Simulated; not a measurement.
Geometry (Å), basis def2-TZVP:
```xyz
4

Te    -0.14858     0.27150     0.72549
F     -1.23538    -0.92759    -0.20969
F      0.04624     1.35182    -0.78704
F      1.38676    -0.70162     0.28948
```

Output of a run of the program:

```
WARN dft: RAYON_NUM_THREADS=1 ignored (pool sized by the plan → 1); use --threads N
Functional definition: B3LYP
integrals: 0.05 GiB planned
891 factors; their error is unknown
mean field: 0.50 GiB planned
mean field evaluation 1: about -15421.4711 eV, gradient 1.1e2 eV
mean field evaluation 2: about -15302.3634 eV, gradient 2.8e2 eV
mean field evaluation 4: about -15441.2442 eV, gradient 7.8e0 eV
mean field evaluation 8: about -15441.3363 eV, gradient 5.2e-2 eV
mean field evaluation 16: about -15441.4616 eV, gradient 3.8e-5 eV
mean field -15441.46155845 eV, -567.4632456743 hartree, gradient 3.8e-5 eV, S^2 0.000000; 0 other end points of the search recorded, 0 dependent functions left out
the calculation of the forces begins
reference -15441.46172660 eV, -567.4632518538 hartree; 25, 25 occupied and 118, 118 virtual orbitals, 891 factors
relax step   1: F+E_penalty+E_count = -15441.56893658 eV  Δ(F+E_penalty+E_count) = +0.000e0 eV  max|allowed force component| = 2.805e0 eV/Å  Δτ_max = 0.0000 Å  (28 SCF iters, accepted)
these checks for a lower state are left out or cut short: starts, cluster_reference, orbital_swaps, neighbouring_geometries, increment
integrals: 0.05 GiB planned
891 factors; their error is unknown
mean field: 0.50 GiB planned
mean field -15441.57676239 eV, -567.4674793412 hartree, gradient 8.2e-6 eV, S^2 0.000000; 0 other end points of the search recorded, 0 dependent functions left out
the calculation of the forces begins
reference -15441.57692899 eV, -567.4674854636 hartree; 25, 25 occupied and 118, 118 virtual orbitals, 891 factors
relax step   2: F+E_penalty+E_count = -15441.68325236 eV  Δ(F+E_penalty+E_count) = -1.143e-1 eV  max|allowed force component| = 3.436e-1 eV/Å  Δτ_max = 0.1121 Å  (39 SCF iters, accepted)
these checks for a lower state are left out or cut short: starts, cluster_reference, orbital_swaps, neighbouring_geometries, increment
integrals: 0.05 GiB planned
891 factors; their error is unknown
mean field: 0.50 GiB planned
mean field evaluation 32: about -15441.5981 eV, gradient 7.3e-6 eV
mean field -15441.59810697 eV, -567.4682637401 hartree, gradient 7.3e-6 eV, S^2 0.000000; 0 other end points of the search recorded, 0 dependent functions left out
the calculation of the forces begins
reference -15441.59827326 eV, -567.4682698512 hartree; 25, 25 occupied and 118, 118 virtual orbitals, 891 factors
relax step   3: F+E_penalty+E_count = -15441.70514274 eV  Δ(F+E_penalty+E_count) = -2.189e-2 eV  max|allowed force component| = 1.659e-1 eV/Å  Δτ_max = 0.0313 Å  (32 SCF iters, accepted)
these checks for a lower state are left out or cut short: starts, cluster_reference, orbital_swaps, neighbouring_geometries, increment
integrals: 0.05 GiB planned
891 factors; their error is unknown
mean field: 0.50 GiB planned
mean field -15441.59971499 eV, -567.4683228335 hartree, gradient 7.2e-6 eV, S^2 0.000000; 0 other end points of the search recorded, 0 dependent functions left out
the calculation of the forces begins
reference -15441.59988102 eV, -567.4683289353 hartree; 25, 25 occupied and 118, 118 virtual orbitals, 891 factors
relax step   4: F+E_penalty+E_count = -15441.70695206 eV  Δ(F+E_penalty+E_count) = -1.809e-3 eV  max|allowed force component| = 1.883e-2 eV/Å  Δτ_max = 0.0107 Å  (32 SCF iters, accepted)
these checks for a lower state are left out or cut short: starts, cluster_reference, orbital_swaps, neighbouring_geometries, increment
integrals: 0.05 GiB planned
891 factors; their error is unknown
mean field: 0.50 GiB planned
mean field -15441.59977057 eV, -567.4683248761 hartree, gradient 7.2e-6 eV, S^2 0.000000; 0 other end points of the search recorded, 0 dependent functions left out
the calculation of the forces begins
reference -15441.59993663 eV, -567.4683309788 hartree; 25, 25 occupied and 118, 118 virtual orbitals, 891 factors
relax step   5: F+E_penalty+E_count = -15441.70698332 eV  Δ(F+E_penalty+E_count) = -3.127e-5 eV  max|allowed force component| = 1.038e-4 eV/Å  Δτ_max = 0.0013 Å  (35 SCF iters, accepted)
integrals: 0.05 GiB planned
891 factors; their error is unknown
mean field: 0.50 GiB planned
mean field evaluation 64: about -15441.5996 eV, gradient 4.4e-1 eV
mean field -15441.59977057 eV, -567.4683248761 hartree, gradient 7.2e-6 eV, S^2 0.000000; 1 other end points of the search recorded, 0 dependent functions left out
the calculation of the forces begins
reference -15441.59993663 eV, -567.4683309788 hartree; 25, 25 occupied and 118, 118 virtual orbitals, 891 factors
Total energy: -15441.70714939 eV, -567.4722709750 hartree
Atom 0 at    -0.132807     0.244839     0.655035 Å, force     0.000012    -0.000021    -0.000063 eV/Å
Atom 1 at    -1.253493    -0.927261    -0.185862 Å, force     0.000090     0.000073     0.000017 eV/Å
Atom 2 at     0.040855     1.375446    -0.769151 Å, force    -0.000005    -0.000104     0.000064 eV/Å
Atom 3 at     1.394483    -0.698916     0.318216 Å, force    -0.000096     0.000052    -0.000018 eV/Å
Dipole moment:    -0.156272     0.265377     0.700796 e Å
```

Problem. Write an input that produces this run.

Solution. One answer among several that fit: 
Input:
```yaml
crystal:
  periodic: [false, false, false]
  atoms:
    - {symbol: Te, position_ang: [-0.14858142, 0.27149859, 0.72548506]}
    - {symbol: F, position_ang: [-1.23537596, -0.92759340, -0.20968901]}
    - {symbol: F, position_ang: [0.04623944, 1.35181920, -0.78703552]}
    - {symbol: F, position_ang: [1.38675512, -0.70161660, 0.28947582]}
basis:
  gaussian:
    orbitals: def2-TZVP
hamiltonian:
  xc: b3lyp
  dispersion: d3bj
total_charge: 1
relax: {f_tol: 0.002, max_steps: 150}
```
